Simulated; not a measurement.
Reactions of `CO[Si](N)(F)Cl`.

Isolated molecules relaxed with PBE0-D4/def2-TZVP; ΔE leaves out vibrations. CBS: MP2 limit from def2 TZ/QZ plus the TZ coupled-cluster correction, frozen cores. This one scheme is used for every species. DFT in def2-TZVPP. B3LYP here is the variant with VWN-RPA as its local correlation; programs differ in this. No spin–orbit coupling; open shells (•) take unrestricted orbitals. For Br outer-core shells are correlated without core-valence functions, which leaves a few kJ/mol of doubt a bond. Scalar relativity is left out up to krypton. Each species was taken in one conformer, which may not be the lowest.

| reaction | PBE0-D4 (eV) | B3LYP-D4 (eV) |
| --- | --- | --- |
| `CO[Si](N)(F)Cl` + `NCSS` → `CNCSS` + `N[Si](O)(F)Cl` | -0.29 | -0.24 |
| `CO[Si](N)(F)Cl` + CH₃NH₂ → `CN[Si](F)(Cl)OC` + NH₃ | -0.02 | -0.03 |
| `CO[Si](N)(F)Cl` + SiH₄ → `CO[Si](N)(F)[SiH3]` + HCl | 1.14 | 1.20 |
| `CO[Si](N)(F)Cl` → `N[SiH](F)Cl` + `C=O` | 2.39 | 2.25 |
| `CO[Si](N)(F)Cl` + H–F → `N[Si](F)(F)Cl` + CH₃OH | -0.32 | -0.32 |
| `CO[Si](N)(F)Cl` → `C[O]`• + `N[Si](F)Cl`• | 5.18 | 5.18 |
| `CO[Si](N)(F)Cl` + HBr → `N[Si](F)(Cl)Br` + CH₃OH | 0.20 | 0.31 |

Problem. Give the CCSD(T)/CBS values in the same order. (Estimate.)

Solution. The program gave: -0.30, -0.03, 1.23, 2.32, -0.30, 5.61, 0.27 eV.

Largest T1 diagnostic: 0.019, for `C[O]`•.

Wall-clock times of runs on species here: PBE0-D4/def2-TZVP relaxation (19 runs), 0.65 s to 1.7 min each. They ran on 2 to 4 threads of various AMD EPYC and Arm Neoverse processors (where recorded), plus one NVIDIA H100 GPU for 2 of the runs. Some shared hosts and GPUs; development build.
